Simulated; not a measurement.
Problem. Lv I, configuration [Rn] 5f14 6d8 7s2 7p4 7d2 (a chosen configuration; the ground configuration is not known). All-electron calculation, Dirac Kohn-Sham, XLYP, spin-unpolarised, spherical densities, finite nucleus; open shells fill j = l - 1/2 first; Fermi nuclear charge, rms radius 6.12 fm (estimated from 0.836 A^(1/3) + 0.57 fm). Program: a radial shooting solver on a logarithmic mesh with Libxc functionals.

Spin-orbit splittings of the eigenvalues, e(l+1/2) - e(l-1/2), with zeta = 2 splitting/(2l+1) and mean radii in bohr:

| shell | occ. | splitting (eV) | zeta (eV) | <r> j=l-1/2 | <r> j=l+1/2 |
|---|---|---|---|---|---|
| 2p | 6 | ? | ? | 0.02864 | 0.04280 |
| 3p | 6 | 3242 | 2161 | 0.09191 | 0.1172 |
| 3d | 10 | 526.6 | 210.6 | 0.09963 | 0.1063 |
| 4p | 6 | 934.6 | 623.1 | 0.2096 | 0.2552 |
| 4d | 10 | 144.5 | 57.81 | 0.2462 | 0.2579 |
| 4f | 14 | 43.02 | 12.29 | 0.2368 | 0.2423 |
| 5p | 6 | 274.8 | 183.2 | 0.4270 | 0.5146 |
| 5d | 10 | 37.83 | 15.13 | 0.5395 | 0.5645 |
| 5f | 14 | 8.548 | 2.442 | 0.6338 | 0.6485 |
| 6p | 6 | 63.52 | 42.35 | 0.8876 | 1.098 |
| 6d | 8 | 6.004 | 2.402 | 1.322 | 1.402 |
| 7p | 4 | 8.910 | 5.940 | 2.139 | 2.830 |
| 7d | 2 | 0.2115 | 0.08461 | 5.593 | 6.212 |

Estimate the 2p splitting.

Solution. 13320 eV (zeta = 8882 eV).

Time and hardware: the calculation behind this took 0.25 s of wall time on one thread (processor not recorded).
